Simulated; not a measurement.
Reaction (redistribution): `B[SiH2][CH2][GeH3]` + `CB(O)[SiH3]` → `B[SiH2]B(C)[SiH3]` + `O[CH2][GeH3]`

Calculated with an electronic-structure code (gas phase, PBE0-D4/def2-TZVP geometries, no zero-point term in ΔE). CBS: MP2 limit from def2 TZ/QZ plus the TZ coupled-cluster correction, frozen cores. Functionals use def2-TZVPP. For Ge outer-core shells are correlated without core-valence functions, which leaves a few kJ/mol of doubt a bond. Scalar relativity is left out up to krypton. Each species was taken in one conformer, which may not be the lowest.

`B[SiH2][CH2][GeH3]`:

Z-matrix (Å, degrees):
```
Si
C 1 1.874
B 1 2.010 2 116.4
H 1 1.495 2 109.3 3 -122.5
H 1 1.496 2 109.2 3 121.7
Ge 2 1.958 1 114.1 3 -179.7
H 2 1.094 1 109.5 3 -58.3
H 2 1.094 1 109.5 3 58.8
H 3 1.197 1 119.3 2 -178.7
H 3 1.197 1 123.6 2 1.5
H 6 1.539 2 109.9 1 -60.0
H 6 1.540 2 110.7 1 179.8
H 6 1.539 2 109.9 1 59.7
```

`CB(O)[SiH3]`:

Z-matrix (Å, degrees):
```
C
B 1 1.563
H 1 1.096 2 110.5
H 1 1.096 2 110.5 3 116.3
H 1 1.093 2 112.8 3 -121.8
O 2 1.359 1 117.7 3 121.7
Si 2 2.044 1 122.0 3 -58.3
H 6 0.961 2 114.0 1 -180.0
H 7 1.491 2 111.4 1 60.2
H 7 1.495 2 111.4 1 -179.7
H 7 1.491 2 111.5 1 -59.6
```

`B[SiH2]B(C)[SiH3]`:

Cartesian coordinates in Å:
```
B -0.078 -0.356 -2.479
Si -1.333 0.119 -1.001
B -0.075 -0.090 0.575
C 0.324 -1.503 1.087
Si 0.706 1.596 1.354
H 0.057 -1.496 -2.816
H 0.637 0.463 -2.977
H -2.471 -0.839 -0.886
H -1.865 1.507 -1.105
H 1.259 -1.716 0.538
H -0.365 -2.315 0.847
H 0.600 -1.546 2.144
H -0.355 2.199 2.216
H 1.914 1.382 2.203
H 1.043 2.595 0.300
```

`O[CH2][GeH3]`:

Cartesian coordinates in Å:
```
O -1.551 -0.214 -0.604
C -0.482 0.598 -0.158
Ge 1.005 -0.582 0.360
H -2.283 0.353 -0.860
H -0.762 1.207 0.711
H -0.128 1.281 -0.942
H 0.564 -1.514 1.499
H 2.179 0.290 0.842
H 1.457 -1.419 -0.847
```

```tsv
level	ΔE (kJ/mol)
r2SCAN-D4	251.9
SCS-MP2/def2-QZVPP	268.5
```

Question: What does CCSD(T)/CBS give? (Best estimate.)

Answer: Computed: +260.0 kJ/mol. The listed levels differ from it by -8.1, 8.5 kJ/mol.

Largest T1 diagnostic among the species: 0.015.

From PBE to PBE0 (25 % exact exchange), in def2-TZVPP and without D4, ΔE moves by +9.2 kJ/mol.

CCSD(T)/CBS has its own doubt, a few kJ/mol and more with outer-core shells, so smaller differences from it don't rank the levels.

Wall times of runs on species here (9 to 15 atoms): PBE0-D4/def2-TZVPP single point (4 runs), 1.2 to 6 s each on 2 to 4 threads; r2SCAN-D4/def2-TZVPP single point (4 runs), 2.1 to 8.5 s each on 2 to 4 threads; MP2/def2-QZVPP single point (4 runs), 9.5 to 55 s each on 2 to 4 threads; PBE0-D4/def2-TZVP relaxation (4 runs), 8 to 63 s each on 2 to 4 threads; PBE0-D4/def2-TZVP vibrational analysis (2 runs), 52 s to 3.1 min each on 2 threads; CCSD(T)/def2-TZVPP single point (4 runs), 31 s to 5 min each on 2 to 4 threads. They ran on various AMD EPYC, Arm Neoverse and Intel Xeon processors. The hosts were shared with other jobs. The program was a development build.
